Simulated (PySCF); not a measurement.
**Correlation energy of Sc- (scandium, charge -1)**

[Ar] 3d2 4s2, high-spin 3F determinant. Calculation: PySCF 2.14, in def2-QZVPPD (11s6p5d3f2g, 93 functions); no relativity, point nucleus. Frozen: [Ar]; 4 electrons correlated.

```tsv
level	correlation energy (mhartree)
CCSD	-60.10
(T)	-5.37
CCSD(T)	-65.47
```

Diagnostics: T1 = 0.085, D1 = 0.1688, largest double amplitude 0.093.

The configuration of this anion was assumed by filling the next shell in order. It is not the known or likely ground configuration (Ca⁻, Sr⁻ and Ba⁻, for instance, bind a p electron), so these values are not the electron affinity of the element. T1 exceeds 0.03, a sign that the reference determinant is poor.

Cost of the coupled-cluster step: of the order of 19 core-seconds, for 4 correlated electrons.
